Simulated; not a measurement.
`[SiH3]O[SiH]([SiH3])Cl` + H–F → `F[SiH]([SiH3])O[SiH3]` + HCl at 500 K and 1 bar (ligand exchange at the Si–Cl bond).

Isolated molecules relaxed with PBE0-D4/def2-TZVP; ΔE leaves out vibrations. CCSD(T)/CBS adds triple-zeta CCSD(T) − MP2 to the extrapolated MP2 energy (def2 sets, frozen cores). This one scheme is used for every species. Each species was taken in one conformer, which may not be the lowest.

| species | CCSD(T)/CBS energy (Eh) | H − E (kJ/mol) | S (J/(mol·K)) |
| --- | --- | --- | --- |
| `[SiH3]O[SiH]([SiH3])Cl` | -1406.52878 | 233.1 | 507.2 |
| H–F | -100.39570 | 39.4 | 188.7 |
| `F[SiH]([SiH3])O[SiH3]` | -1046.55730 | 234.7 | 493.4 |
| HCl | -460.38127 | 32.5 | 201.9 |

H − E and S are ideal-gas, rigid-rotor, harmonic terms from PBE0-D4/def2-TZVP, for one conformer and one mirror image of each species. 1 Eh = 2625.50 kJ/mol, R = 8.31446 J/(mol·K).

Problem. By hand: ΔE, ΔH, ΔS and ΔG.

Solution. ΔE = (-1046.55730) + (-460.38127) − (-1406.52878) − (-100.39570) = -0.01409 Eh = -37.0 kJ/mol. Δ(H − E) = 234.7 + 32.5 − 233.1 − 39.4 = -5.3, so ΔH = -42.3 kJ/mol. ΔS = 493.4 + 201.9 − 507.2 − 188.7 = -0.6 J/(mol·K). ΔG = -42.3 − 500 × (-0.6)/1000 = -42.0 kJ/mol.

Problem. By hand: the equilibrium constant, and the temperature at which ΔG would vanish if ΔH and ΔS stayed fixed.

Solution. log₁₀ K = −ΔG/(RT ln 10) = 4.4. ΔG = 0 at ΔH/ΔS = 70500 K, far beyond where these terms or the molecules hold.

The number of gas molecules stays the same, so ΔS is small and ΔH decides. A doubt of 5 kJ/mol in ΔE shifts log₁₀ K by 0.5 here. Other conformers and mirror images would add mixing entropy, several J/(mol·K) or more a flexible species. Modes under 60 cm⁻¹, often nearly free rotors, make the harmonic entropy too high. These are equilibria of isolated gas molecules and say nothing of rates. Largest T1 diagnostic: 0.013 (customary marks: 0.02 for closed shells, 0.045 for open ones).

Wall times of runs on species here (2 to 12 atoms): PBE0-D4/def2-TZVP relaxation (4 runs), 0.65 s to 2.1 min each; PBE0-D4/def2-TZVP vibrational analysis (4 runs), 1.2 s to 3.6 min each. They ran on 2 to 4 threads of AMD EPYC 7B13 or Arm Neoverse V1 (where recorded). Some hosts were shared with other jobs. The program was a development build.
